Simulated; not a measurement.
C2H10SiSn can be A, `C[CH]([SiH3])[SnH3]`, or B, `[CH3][SnH2][CH2][SiH3]`.

Calculated with an electronic-structure code (gas phase, PBE0-D4/def2-TZVP geometries, no zero-point term in ΔE). CBS: MP2 limit from def2 TZ/QZ plus the TZ coupled-cluster correction, frozen cores. Functionals use def2-TZVPP. B3LYP here is the variant with VWN-RPA as its local correlation; programs differ in this. Elements past krypton have def2 core potentials. For Sn outer-core shells are correlated without core-valence functions, which leaves a few kJ/mol of doubt a bond. Each species was taken in one conformer, which may not be the lowest.

A:

Z-matrix (Å, degrees):
```
C
C 1 1.531
H 1 1.095 2 111.4
H 1 1.094 2 112.2 3 -120.2
H 1 1.094 2 111.5 3 119.4
Si 2 1.869 1 112.5 3 -58.3
Sn 2 2.160 1 110.8 3 176.8
H 2 1.096 1 110.1 3 61.5
H 6 1.490 2 110.0 1 -62.4
H 6 1.491 2 111.0 1 57.0
H 6 1.489 2 110.7 1 177.7
H 7 1.708 2 111.1 1 -172.9
H 7 1.709 2 109.4 1 66.0
H 7 1.711 2 108.1 1 -52.6
```

B:

Z-matrix (Å, degrees):
```
C
Sn 1 2.139
H 1 1.090 2 109.9
H 1 1.090 2 109.9 3 119.8
H 1 1.090 2 110.3 3 -120.0
C 2 2.154 1 109.4 3 -58.4
H 2 1.712 1 110.4 3 -178.3
H 2 1.714 1 110.2 3 61.3
Si 6 1.862 2 113.8 1 -59.7
H 6 1.094 2 107.4 1 62.5
H 6 1.093 2 107.7 1 177.9
H 9 1.490 6 112.3 2 180.0
H 9 1.490 6 110.3 2 59.7
H 9 1.489 6 110.3 2 -59.3
```

**Question.** Which isomer does CCSD(T)/CBS put lower? Give the gap. (Estimate.)

**Answer.** Computed: B, by 11.1 kcal/mol.

**Question.** Give E(B) − E(A) in kcal/mol with B2PLYP, PBE-D4, CCSD/def2-TZVPP, PBE0-D4, r2SCAN-D4, B3LYP, MP2/def2-TZVPP. (Estimate.)

**Answer.** Computed: B2PLYP -10.7, PBE-D4 -9.4, CCSD/def2-TZVPP -10.3, PBE0-D4 -9.6, r2SCAN-D4 -10.2, B3LYP -10.7, MP2/def2-TZVPP -11.0. None reverses the order clearly.

Largest T1 diagnostic: 0.012.

The D4 term adds +0.9 kcal/mol with B3LYP and +0.4 kcal/mol with PBE0; it sums over pairs of atoms, weighted by their polarisabilities, and B3LYP, whose exchange is more repulsive, gets the larger term.

Wall-clock times of runs on species here (14 atoms): PBE0-D4/def2-TZVPP single point (2 runs), 2 to 3 s each; r2SCAN-D4/def2-TZVPP single point (2 runs), 2.1 to 3.3 s each; PBE-D4/def2-TZVPP single point (2 runs), 1.8 to 3.8 s each; CCSD(T)/def2-TZVPP single point (2 runs), 3.7 to 4.2 s each; PBE0-D4/def2-TZVP relaxation (2 runs), 7.5 to 27 s each. They ran on one NVIDIA H100 GPU, with 2 threads of AMD EPYC 7R13. The hosts and some GPUs were shared, and the program was a development build.
